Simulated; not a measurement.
Species: Ac8+. Configuration: [Hg] 6p1.

Method: scalar-relativistic Kohn-Sham, PBE, spin-polarised, spherical densities, finite nucleus; open shells are filled with parallel spins first (spin-orbit coupling, left out, can overturn this in heavy ions); Fermi nuclear charge, rms radius 5.6697 fm; computed with a radial shooting solver on a logarithmic mesh with Libxc functionals.

Energy parts (Ry):
| part | energy |
|---|---|
| total | -51354.4988 |
| kinetic | 59552.3131 |
| electron-nucleus | -128704.1739 |
| Hartree | 18680.3832 |
| exchange-correlation | -883.0212 |

Orbitals (lengths in bohr, moments of r in powers of bohr):
1s up: occ. 1; eigenvalue (Ry) -7870.780; <1/r> 115.7
1s down: occ. 1; eigenvalue (Ry) -7870.776; <1/r> 115.7
2s up: occ. 1; eigenvalue (Ry) -1458.994; <1/r> 27.25
2s down: occ. 1; eigenvalue (Ry) -1458.993; <1/r> 27.25
2p up: occ. 3; eigenvalue (Ry) -1227.115; <1/r> 23.16
2p down: occ. 3; eigenvalue (Ry) -1227.112; <1/r> 23.16
3s up: occ. 1; eigenvalue (Ry) -369.1651; <1/r> 10.07
3s down: occ. 1; eigenvalue (Ry) -369.1628; <1/r> 10.07
3p up: occ. 3; eigenvalue (Ry) -304.1849; <1/r> 8.909
3p down: occ. 3; eigenvalue (Ry) -304.1824; <1/r> 8.909
3d up: occ. 5; eigenvalue (Ry) -244.7290; <1/r> 8.297
3d down: occ. 5; eigenvalue (Ry) -244.7267; <1/r> 8.297
4s up: occ. 1; eigenvalue (Ry) -97.01749; <1/r> 4.381
4s down: occ. 1; eigenvalue (Ry) -97.01383; <1/r> 4.381
4p up: occ. 3; eigenvalue (Ry) -75.74669; <1/r> 3.885
4p down: occ. 3; eigenvalue (Ry) -75.74282; <1/r> 3.885
4d up: occ. 5; eigenvalue (Ry) -53.29976; <1/r> 3.508
4d down: occ. 5; eigenvalue (Ry) -53.29546; <1/r> 3.508
4f up: occ. 7; eigenvalue (Ry) -29.15284; <1/r> 3.156
4f down: occ. 7; eigenvalue (Ry) -29.14825; <1/r> 3.156
5s up: occ. 1; eigenvalue (Ry) -26.24134; <1/r> 1.947
5s down: occ. 1; eigenvalue (Ry) -26.23091; <1/r> 1.947
5p up: occ. 3; eigenvalue (Ry) -19.79378; <1/r> 1.687
5p down: occ. 3; eigenvalue (Ry) -19.78224; <1/r> 1.687
5d up: occ. 5; eigenvalue (Ry) -12.73997; <1/r> 1.392
5d down: occ. 5; eigenvalue (Ry) -12.71895; <1/r> 1.395
6s up: occ. 1; eigenvalue (Ry) -9.34389; <1/r> 0.8886
6s down: occ. 1; eigenvalue (Ry) -9.25998; <1/r> 0.8918
6p up: occ. 1; eigenvalue (Ry) -7.50624; <1/r> 0.7637
6p down: occ. 0; eigenvalue (Ry) -7.41421; <1/r> 0.7639

The highest occupied level is 6p up at -102.13 eV. The density falls to 0.001 e/bohr^3 at r = 2.90 bohr. The electron density at the nucleus is 5.31e+06 e/bohr^3 (large components only). For comparison, the ionisation energy in NIST's Atomic Spectra Database is 114 eV (theoretical). In exact Kohn-Sham theory the highest level is minus the ionisation energy, but local and semilocal functionals leave it too shallow, through self-interaction and a potential that decays too fast; potentials with the right tail come closer. Spin moment in Bohr magnetons: 1. The spin density at the nucleus is -12.77 e/bohr^3 (1s -1.52, 2s 0.51, 3s 0.54, 4s 0.28, 5s 0.29, 6s -12.88). Summed over all electrons, <r^2> = 29.29 bohr^2, which gives a Langevin (diamagnetic) susceptibility term of -23.2 x 10^-6 cm^3/mol.

Time and hardware: the calculation behind this needed 0.31 s on one thread (processor not recorded).
